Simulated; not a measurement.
The numbers below are computed, except where a source is named.
Task: At27+, 58 electrons, occupied as [Kr] 4d10 4f12. Level of theory: non-relativistic Kohn-Sham, LDA (Slater exchange, Perdew-Wang correlation), spin-unpolarised, spherical densities, point nucleus; relativity is left out, which matters for an element this heavy (a radial shooting solver on a logarithmic mesh with Libxc functionals). Some entries of the table are withheld. Estimate them.

orbital,occ.,eigenvalue (hartree),r(max) (bohr),<r> (bohr)
1s,2,-3156.087,0.01182,0.01781
2s,2,-560.1592,(1),0.07475
2p,6,-541.4551,0.04964,0.06309
3s,2,-156.7876,0.1741,0.1872
3p,6,-147.7946,0.1634,0.1778
3d,10,-130.9741,0.1277,(2)
4s,2,(3),0.3809,0.3991
4p,6,-52.17366,0.3779,0.3989
4d,10,(4),0.3657,0.3956
4f,12,-34.49109,0.3125,0.3814
5s,0,-27.95886,0.7455,0.7495
5p,0,-26.22310,0.7606,0.7658

Result: 
(1) 2s r(max) (bohr): 0.06411
(2) 3d <r> (bohr): 0.1546
(3) 4s eigenvalue (hartree): -56.21551
(4) 4d eigenvalue (hartree): -44.68558

Cost: the run behind this took 0.11 s of wall time on one thread (processor not recorded).
